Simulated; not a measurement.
Species: Cs+. Configuration: [Xe]. Method: scalar-relativistic Kohn-Sham, PBEsol, spin-polarised, spherical densities, finite nucleus; Fermi nuclear charge, rms radius 4.8041 fm; computed with a radial shooting solver on a logarithmic mesh with Libxc functionals.

Unscreened Slater integrals over Kohn-Sham orbitals (hartree). They are taken over the spin-up orbitals.

| integral | value |
|---|---|
| F0(5p,5p) | 0.43596 |
| F2(5p,5p) | 0.23382 |
| F0(5p,5s) | 0.47086 |
| G1(5p,5s) | 0.31123 |
| F0(5p,4d) | 0.54832 |
| F2(5p,4d) | 0.15034 |
| G1(5p,4d) | 0.044059 |
| G3(5p,4d) | 0.041771 |
| F0(5s,5s) | 0.51810 |
| F0(5s,4d) | 0.63513 |
| G2(5s,4d) | 0.073042 |
| F0(4d,4d) | 1.0774 |
| F2(4d,4d) | 0.54703 |
| F4(4d,4d) | 0.36436 |

The run behind this needed 0.21 s of wall time on one thread (processor not recorded).
